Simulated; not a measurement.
Cd2+, configuration [Ar] 3d10 4s2 4p5 4d10 5s1 (not the ground configuration).

Calculated with a radial shooting solver on a logarithmic mesh with Libxc functionals: Dirac Kohn-Sham, exchange-only LDA, spin-unpolarised, spherical densities, finite nucleus; open shells fill j = l - 1/2 first; Fermi nuclear charge, rms radius 4.6087 fm.

Energy parts (eV):
| part | energy |
|---|---|
| total | -151921.955 |
| kinetic | 159355.030 |
| electron-nucleus | -367781.530 |
| Hartree | 60426.031 |
| exchange | -3921.486 |

Orbitals (lengths in bohr, moments of r in powers of bohr; <r^-3> diverges for s and p1/2; r(90%) holds 90 % of the orbital's charge):
| orbital | occ. | eigenvalue (eV) | <r> | r(90%) | <r^-3> |
|---|---|---|---|---|---|
| 1s1/2 | 2 | -26501.49 | 0.03043 | 0.0546 | - |
| 2s1/2 | 2 | -3955.561 | 0.1314 | 0.204 | - |
| 2p1/2 | 2 | -3686.546 | 0.1113 | 0.182 | - |
| 2p3/2 | 4 | -3494.347 | 0.1164 | 0.189 | 3747 |
| 3s1/2 | 2 | -757.1944 | 0.3587 | 0.529 | - |
| 3p1/2 | 2 | -649.1774 | 0.3498 | 0.527 | - |
| 3p3/2 | 4 | -614.8544 | 0.3609 | 0.543 | 680.8 |
| 3d3/2 | 4 | -422.8258 | 0.3329 | 0.527 | 105.5 |
| 3d5/2 | 6 | -415.8440 | 0.3364 | 0.532 | 99.05 |
| 4s1/2 | 2 | -129.7003 | 0.8737 | 1.27 | - |
| 4p1/2 | 2 | -94.7261 | 0.9297 | 1.37 | - |
| 4p3/2 | 3 | -88.7010 | 0.9599 | 1.42 | 119.4 |
| 4d3/2 | 4 | -34.7198 | 1.200 | 1.88 | 12.09 |
| 4d5/2 | 6 | -33.9406 | 1.215 | 1.90 | 11.21 |
| 5s1/2 | 1 | -22.5050 | 2.389 | 3.47 | - |

The highest occupied level is 5s1/2 at -22.505 eV. Summed over all electrons, <r^2> = 33.38 bohr^2, which gives a Langevin (diamagnetic) susceptibility term of -26.4 x 10^-6 cm^3/mol. The electron density at the nucleus is 1.588e+05 e/bohr^3.

Run on one thread of a shared host, so times are rough (Intel(R) Xeon(R) Platinum 8488C): 0.12 s of CPU time, 0.14 s wall, 14 iterations on 2254 mesh points.
